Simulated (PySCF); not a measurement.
# Ionisation energy of Pu⁷⁸⁺ by level of theory

Pu⁷⁸⁺ [Ne] 3s2 3p4 (3P) → Pu⁷⁹⁺ [Ne] 3s2 3p3 (4S), as a difference of total energies. Computed with PySCF 2.14 in an even-tempered Gaussian basis (16 s from 27 bohr⁻², ratio 2.5; 13 p from 35 bohr⁻², ratio 2.5; 4 d from 140 bohr⁻², ratio 2.7; 4 f from 210 bohr⁻², ratio 2.7), with the spin-free X2C one-electron Hamiltonian (Gaussian nucleus). Correlated levels: outer shells: 1s2 frozen; virtual orbitals above 40 to 60 times the deepest correlated orbital energy dropped. The calculations carry no spin-orbit coupling.

| method | ionisation energy (eV) |
| --- | --- |
| UHF | 10887.6 |
| MP2 (outer shells) | 10889.0 |
| SCS-MP2 (outer shells) | 10889.0 |
| CCSD (outer shells) | 10889.0 |
| CCSD(T) (outer shells) | 10889.0 |

Spin-orbit coupling is strong in these open shells (close to jj coupling). The scalar numbers leave it out and a first-order estimate fails, so it can dominate the gap to the real levels.

The ground level that NIST lists for one species does not belong to the high-spin term computed here, so part of any gap is the choice of state.

Breit and QED terms and the two-electron picture change are absent.

For comparison: 10570 ± 120 eV (theoretical estimate listed by NIST; NIST Atomic Spectra Database, ionization energies).
